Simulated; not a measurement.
Results of a calculation; reference values are marked as such.
Q: The mean radii <r> (bohr) of the occupied orbitals of an atom or ion are listed with their occupations. Code: a radial shooting solver on a logarithmic mesh with Libxc functionals. Model: Dirac Kohn-Sham, relativistic LDA (MacDonald-Vosko exchange, VWN5 correlation), spin-unpolarised, spherical densities, finite nucleus; Fermi nuclear charge, rms radius of each element as measured or else 0.836 A^(1/3) + 0.57 fm.

| orbital | occ. | <r> |
|---|---|---|
| 1s1/2 | 2 | 0.01308 |
| 2s1/2 | 2 | 0.05359 |
| 2p1/2 | 2 | 0.04316 |
| 2p3/2 | 4 | 0.05344 |
| 3s1/2 | 2 | 0.1323 |
| 3p1/2 | 2 | 0.1229 |
| 3p3/2 | 2 | 0.1385 |

Name the element and its charge. Open shells, if any, fill j = l - 1/2 first.

A: Z = 95, americium, charge +79: Am79+ in [Ne] 3s2 3p4. The 1s radius gives Z: for a bare nucleus <r> = (2 gamma + 1)/(2Z) with gamma = sqrt(1 - (Z/c)^2), 0.01285 bohr for Z = 95, and screening makes it slightly larger (0.01308 here). The occupations add up to 16, and the charge is Z minus that.

Timing: the calculation behind this took 0.05 s of wall time on one thread (processor not recorded).
